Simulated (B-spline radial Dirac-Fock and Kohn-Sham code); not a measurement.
## Auger decay of the 4p1/2 hole in Db⁶⁺

System: the Db⁶⁺ ion, [Rn] 5f13 (tabulated as the ground configuration, which this calculation does not bear out).

The computed values come from a radial atomic solver: one-electron (LDA, Dirac) transition rates at Dirac-Fock energies. Kinetic energies are configuration averages from the vacuum level; the two-hole energies are estimated from single-hole states.

```
transition  kinetic energy (eV)  width (meV)  share (%)
   N2-N3O3                41.97          276        2.6
   N2-N5N6                    –         1500       14.0
   N2-N5N7                    –          369        3.4
   N2-N4O1                152.3          733        6.8
   N2-N3O5                204.3          211        2.0
   N2-N4O2                248.8          624        5.8
   N2-N5O2                334.5          510        4.8
   N2-N4O3                384.6          582        5.4
   N2-N6N7                    –          209        1.9
   N2-N4O4                527.7          286        2.7
   N2-N4O5                547.4          365        3.4
   N2-N4O6                712.7          186        1.7
   N2-N4O7                716.4          347        3.2
   N2-N6O2                    –          444        4.1
   N2-N7O2                    –          665        6.2
   N2-N7O4                    –          347        3.2
```

A dash stands for an energy that rests on an unreliable hole state.

Coster-Kronig rates are the weakest part of this model and often come out 1.5 to 2.5 times too large. The listed channels hold 71 % of the non-radiative rate. Summed by principal shells, of 10.7 eV in all: NNO 65.6 %, NNN 19.9 %, NNP 7.3 %, NOO 6.2 %, NOP 1.1 %.
